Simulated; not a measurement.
Neutral meitnerium inside a hard spherical wall (all orbitals vanish at R), configuration held at [Rn] 5f14 6d7 7s2 and not refilled when levels cross. Calculated with a radial shooting solver on a logarithmic mesh with Libxc functionals: scalar-relativistic Kohn-Sham, PBE, spin-polarised, spherical densities, point nucleus; open shells are filled with parallel spins first (spin-orbit coupling, left out, can overturn this in heavy ions). Eigenvalues in eV for spin up, with the zero of energy where the potential of the charges vanishes at infinity; a dash marks a level that is unbound or too diffuse for the functional's potential to be trusted. A positive occupied level is held by the wall or, in an anion where self-interaction has pushed it up, behind a barrier. The pressure on the wall is -dE/dV.

R (bohr)  E (hartree)  kinetic (hartree)    e(6p)    e(5f)   e(7s)   e(6d)  e(7p, empty)  e(7d, empty)  pressure (GPa)
free      -43702.3191          57368.285  -51.051  -49.925  -8.714  -6.528             -             -               0
10        -43702.3190          57368.286  -51.042  -49.917  -8.707  -6.520        -1.067         2.929         0.00289
8         -43702.3176          57368.301  -50.961  -49.835  -8.644  -6.448        -0.714         4.833          0.0772
6         -43702.2932          57368.502  -50.234  -49.080  -8.037  -5.806         0.985        10.244            2.42
3.5       -43701.1727          57374.270  -40.327  -38.054   4.104   3.947        22.704        50.221             364
2         -43680.0370          57461.965   13.556   19.613  127.89  75.361        195.42        271.68           32200
1.5       -43613.8374          57707.328   126.63   107.30  394.09  225.07        518.48        637.42          284000

Cost: 7 timed runs behind this needed 0.38 to 0.44 s of wall time each (median 0.41 s), on one thread of Intel Xeon Platinum 8559C. The hosts were shared with other jobs, which can slow a run.
